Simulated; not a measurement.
Breaking the Sn1–H2 bond in BrHSn (SMILES [Br][SnH]) (multiplicity 1 held, fragments rigid). Energies count from the point at 1.785 Å.
Geometry at that point (charge 0, multiplicity 1):
```xyz
3

Sn    -0.580    -0.484     0.712
H     -1.735    -1.056    -0.523
Br     0.878     0.721    -1.002
```

R- and RO- levels are restricted; in cc, def2 and unpolarised 6-31G sets they are followed outwards from rest. Unrestricted levels (U-) break spin symmetry where that is lower. Levels need not reach the same state.

Correlated levels freeze the cores. Filled d and f shells under p-block atoms count as core.

The values were computed with an electronic-structure code. Each number belongs to the level named beside it. In def2 rows elements past Kr take small-core potentials, without spin–orbit coupling.

Question: One of these levels gives 395.2 kJ/mol for the energy at R = 5.712 Å. Name it.
A. R-CCSD(T)/def2-TZVPP
B. R-B3LYP/def2-TZVPP
C. U-B3LYP/def2-TZVPP
D. R-CCSD/def2-TZVPP

Answer: B, R-B3LYP/def2-TZVPP. The others give 268.4 (U-B3LYP/def2-TZVPP), 303.5 (R-CCSD/def2-TZVPP), 192.0 (R-CCSD(T)/def2-TZVPP). This far out the restricted levels fail: R-B3LYP and R-CCSD end too high and R-CCSD(T) has turned over and lies too low, so none of these three values is the bond's true energy.

Doubts at one or more of the structures used: a restricted determinant that unrestricted orbitals would lower (R-B3LYP/def2-TZVPP, R-CCSD/def2-TZVPP, R-CCSD(T)/def2-TZVPP); a spin-contaminated determinant (U-B3LYP/def2-TZVPP); other coupled-cluster roots lie near (R-CCSD/def2-TZVPP, R-CCSD(T)/def2-TZVPP); T1 above 0.05 (R-CCSD/def2-TZVPP, R-CCSD(T)/def2-TZVPP).
